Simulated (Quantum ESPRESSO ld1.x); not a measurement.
Results of a calculation; reference values are marked as such.
Th XC, configuration 1s1 (the NIST ground configuration).

Level of theory: scalar-relativistic Kohn-Sham, exchange-only LDA, spin-polarised, spherical densities, point nucleus; open shells are filled with parallel spins first (ld1.x of Quantum ESPRESSO 7.5).

Energy parts (Ry):
part                  energy
total              -9226.449
kinetic            12233.814
electron-nucleus  -21469.324
Hartree               68.754
exchange             -59.694

Orbitals (lengths in bohr, moments of r in powers of bohr):
orbital  occ.  eigenvalue (Ry)  <1/r>
1s up       1         -9177.59  119.3
1s down     0         -9098.13  118.7
2s up       0         -2350.62  29.56
2s down     0         -2336.36  29.38
2p up       0         -2121.36  24.98
2p down     0         -2108.25  24.82

The highest occupied level is 1s up at -124868 eV. The density falls to 0.001 e/bohr^3 at r = 0.10 bohr.

Time and hardware: the run behind this needed 1.2 s of wall time on one thread (processor not recorded).
